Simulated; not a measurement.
Reaction (formal exchange of groups at a Te–C bond): `[SiH3]C(Cl)[TeH]` + `FC#CF` → `FC#C[TeH]` + `FC([SiH3])Cl`

Computed with an electronic-structure code on PBE0-D4/def2-TZVP structures; ΔE is electronic, products minus reactants. CCSD(T)/CBS adds triple-zeta CCSD(T) − MP2 to the extrapolated MP2 energy (def2 sets, frozen cores). This one scheme is used for every species. Functionals use def2-TZVPP. B3LYP here is the variant with VWN-RPA as its local correlation; programs differ in this. Elements past krypton have def2 core potentials. For Te outer-core shells are correlated without core-valence functions, which leaves a few kJ/mol of doubt a bond.

```csv
level,ΔE (kcal/mol),difference from CCSD(T)/CBS
PBE-D4,-16.9,0.9
r2SCAN-D4,-19.6,-1.8
B3LYP-D4,-18.0,-0.2
B2PLYP,-19.8,-2.0
PBE,-18.2,-0.4
r2SCAN,-19.9,-2.1
PBE0,-18.2,-0.4
B3LYP,-20.3,-2.5
HF/def2-TZVPP,-22.7,-4.9
MP2/def2-TZVPP,-18.1,-0.3
SCS-MP2/def2-TZVPP,-19.2,-1.4
CCSD/def2-TZVPP,-19.4,-1.6
CCSD(T)/def2-TZVPP,-19.0,-1.2
MP2/def2-QZVPP,-17.3,0.5
SCS-MP2/def2-QZVPP,-18.5,-0.7
CCSD/CBS(def2),-18.1,-0.3
CCSD(T)/CBS,-17.8,0
```

Largest T1 diagnostic among the species: 0.013.

In def2-TZVPP, CCSD(T) changes the Hartree–Fock value by +3.6 kcal/mol (the triples alone add +0.3 kcal/mol) and MP2 changes it by +4.6 kcal/mol. The D4 term adds +2.3 kcal/mol with B3LYP and +1.2 kcal/mol with PBE0; it sums over pairs of atoms, weighted by their polarisabilities, and B3LYP, whose exchange is more repulsive, gets the larger term.

CCSD(T)/CBS has its own doubt, a few kJ/mol and more with outer-core shells, so smaller differences from it don't rank the levels.

Wall-clock times of runs on species here (4 to 9 atoms): PBE-D4/def2-TZVPP single point (4 runs), 1.4 to 2.6 s each on 2 to 4 threads; r2SCAN-D4/def2-TZVPP single point (4 runs), 3 to 6 s each on 2 to 4 threads; PBE0-D4/def2-TZVP relaxation (4 runs), 12 to 29 s each on 2 to 4 threads; PBE0-D4/def2-TZVP vibrational analysis (3 runs), 19 to 90 s each on 2 threads. They ran on AMD EPYC 7B13 or Arm Neoverse V1 (where recorded). Some hosts were shared, and the program was a development build.
